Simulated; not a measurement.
Problem. All-electron atom: Bk III in [Rn] 5f8.5 6f0.5 (fractional occupations, a model configuration). Calculated with a radial shooting solver on a logarithmic mesh with Libxc functionals: non-relativistic Kohn-Sham, PBE, spin-polarised, spherical densities, point nucleus; open shells are filled with parallel spins first (spin-orbit coupling, left out, can overturn this in heavy ions); relativity is left out, which matters for an element this heavy. Some entries of the table are withheld. Estimate them.

orbital  occ.  eigenvalue (hartree)  <r> (bohr)
1s down     1             -4121.404     0.01558
1s up       1             -4121.404     0.01558
2s up       1             -722.9860     0.06509
2s down     1             -722.9834     0.06509
2p up       3             -700.7945     0.05485
2p down     3             -700.7931     0.05485
3s up       1             -185.7521      0.1614
3s down     1             -185.7160      0.1614
3p up       3             -174.7679      0.1528
3p down     3             -174.7347      0.1528
3d up       5             -154.2440      0.1321
3d down     5             -154.2196      0.1321
4s up       1             -48.51461      0.3411
4s down     1             -48.50143      0.3411
4p up       3             -43.34725      0.3396
4p down     3             -43.33308      0.3395
4d up       5             -33.68695      0.3338
4d down     5             -33.66972      0.3337
4f up       7             -20.22606      0.3166
4f down     7             -20.19841      0.3166
5s up       1             -11.07122      0.6945
5s down     1             -10.95353      0.6931
5p up       3              -9.00331      0.7206
5p down     3              -8.88087      0.7191
5d up       5              -5.35121         (1)
5d down     5              -5.22032         (2)
6s up       1              -2.01813       1.553
6s down     1              -1.93829       1.575
6p up       3              -1.43874       1.737
6p down     3              -1.37569       1.767
5f up       7              -1.11453       1.086
5f down   1.5              -0.98888       1.108
6f up     0.5                   (3)       6.247

Solution. 
(1) 5d up <r> (bohr): 0.7908
(2) 5d down <r> (bohr): 0.7894
(3) 6f up eigenvalue (hartree): -0.20911

Run time: the run behind this took 0.29 s on one thread of Arm Neoverse V2. The host was shared, so the time is rough.
